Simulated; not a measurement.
Results of a calculation; reference values are marked as such.
Species: Cs2+. Configuration: [Kr] 4d9.5 5s2 5p5 6p0.5 (fractional occupations, a model configuration). Level of theory: scalar-relativistic Kohn-Sham, SOGGA, spin-polarised, spherical densities, finite nucleus; open shells are filled with parallel spins first (spin-orbit coupling, left out, can overturn this in heavy ions); Fermi nuclear charge, rms radius 4.8041 fm (a radial shooting solver on a logarithmic mesh with Libxc functionals).

Unscreened Slater integrals over Kohn-Sham orbitals (hartree). They are taken over the spin-up orbitals.

integral       value
F0(6p,6p)    0.18972
F2(6p,6p)    0.10485
F0(6p,5p)    0.23644
F2(6p,5p)   0.063581
G0(6p,5p)   0.012372
G2(6p,5p)   0.017069
F0(6p,5s)    0.24021
G1(6p,5s)   0.020408
F0(6p,4d)    0.25236
F2(6p,4d)   0.028659
G1(6p,4d)  0.0067295
G3(6p,4d)  0.0068206
F0(5p,5p)    0.46808
F2(5p,5p)    0.25390
F0(5p,5s)    0.49880
G1(5p,5s)    0.33483
F0(5p,4d)    0.58251
F2(5p,4d)    0.16841
G1(5p,4d)   0.050000
G3(5p,4d)   0.047932
F0(5s,5s)    0.53867
F0(5s,4d)    0.65633
G2(5s,4d)   0.076955
F0(4d,4d)     1.0880
F2(4d,4d)    0.55332
F4(4d,4d)    0.36905

Derived for the open shells (J is the average intra-shell exchange parameter used in DFT+U). 4d: Racah B = F2/49 - 5 F4/441 = 0.007108 hartree, C = 35 F4/441 = 0.02929 hartree, C/B = 4.12, F4/F2 = 0.667, J = (F2 + F4)/14 = 0.06588 hartree. 5p: J = F2/5 = 0.05078 hartree. 6p: J = F2/5 = 0.02097 hartree.

Run time: the calculation behind this took 0.3 s of wall time on one thread (processor not recorded).
